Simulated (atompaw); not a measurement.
Hg (Z = 80) PAW (atompaw): all-electron and pseudo phase curves

Hg, PAW, made with atompaw 4.2.0.5 (PBE, scalar-relativistic). Core [Kr] 4d10 4f14, reference 5s2 5p6 5d10 6s1 6p0 (charge +1). Waves: 5s (bound): rc 1.65 bohr; 6s (bound): rc 2.60 bohr; 5p (bound): rc 1.55 bohr; 6p (bound, empty): rc 2.60 bohr; 5d (bound): rc 2.60 bohr; 5d channel at 0.05 Ry: rc 2.60 bohr. Local part: bessel scheme, radius 1.90 bohr. Core correction: smooth core density matched at 1.35 bohr. Augmentation charge: sinc compensation charge, radius 1.90 bohr; PAW radius 2.60 bohr; waves and projectors: custom rrkj gramschmidtortho.

The phase is arctan(r·u′/u) with u = r·R(r), unwrapped; energies in Ry, scanned from -11 to 5 Ry. A pole is an energy at which the radial function vanishes at the test radius. The pseudo phase is shifted by a multiple of π to meet the all-electron one at the reference energy, and phase errors are pseudo minus all-electron; the curves can meet again beyond the range given. Levels narrower than the energy grid can be missing from the lists of poles. n/a: not evaluated, since a narrow level or a reset projector energy made the automatic matching unsafe.

```
channel  radius (bohr)  reference energy (Ry)  poles, all-electron  poles, pseudo  unbroken range about the reference energy with phases within 0.05 rad  phase error 1 Ry above the reference energy (rad)
      s           2.61                  -1.08                 0.56           0.48                                                                    n/a                                                n/a
      p           2.61                  -0.55          -5.53, 2.27    -5.53, 2.06                                                              below 3.6                                             -0.010
      d           2.61                  -1.38                -1.14    -1.14, 4.67                                                              below 1.5                                             -0.000
```

Phases in the p channel:

| E (Ry) | all-electron | pseudo |
| --- | --- | --- |
| -11.00 | 1.448 | 1.448 |
| -10.52 | 1.445 | 1.444 |
| -10.04 | 1.442 | 1.441 |
| -9.56 | 1.438 | 1.437 |
| -9.08 | 1.434 | 1.433 |
| -8.60 | 1.429 | 1.428 |
| -8.12 | 1.424 | 1.423 |
| -7.64 | 1.418 | 1.417 |
| -7.16 | 1.411 | 1.410 |
| -6.68 | 1.403 | 1.401 |
| -6.20 | 1.390 | 1.389 |
| -5.72 | 1.343 | 1.342 |
| -5.24 | -1.737 | -1.739 |
| -4.76 | -1.762 | -1.763 |
| -4.28 | -1.779 | -1.781 |
| -3.80 | -1.798 | -1.801 |
| -3.32 | -1.822 | -1.825 |
| -2.84 | -1.853 | -1.856 |
| -2.36 | -1.897 | -1.900 |
| -1.88 | -1.964 | -1.967 |
| -1.40 | -2.083 | -2.085 |
| -0.92 | -2.337 | -2.338 |
| -0.44 | -3.014 | -3.014 |
| 0.04 | -3.957 | -3.964 |
| 0.52 | -4.363 | -4.374 |
| 1.00 | -4.532 | -4.545 |
| 1.48 | -4.623 | -4.638 |
| 1.96 | -4.683 | -4.701 |
| 2.44 | -4.727 | -4.751 |
| 2.92 | -4.765 | -4.797 |
| 3.40 | -4.802 | -4.846 |
| 3.88 | -4.840 | -4.905 |
| 4.36 | -4.887 | -4.993 |
| 4.84 | -4.950 | -5.150 |

The atompaw run behind this needed 13 s on one thread (processor not recorded).
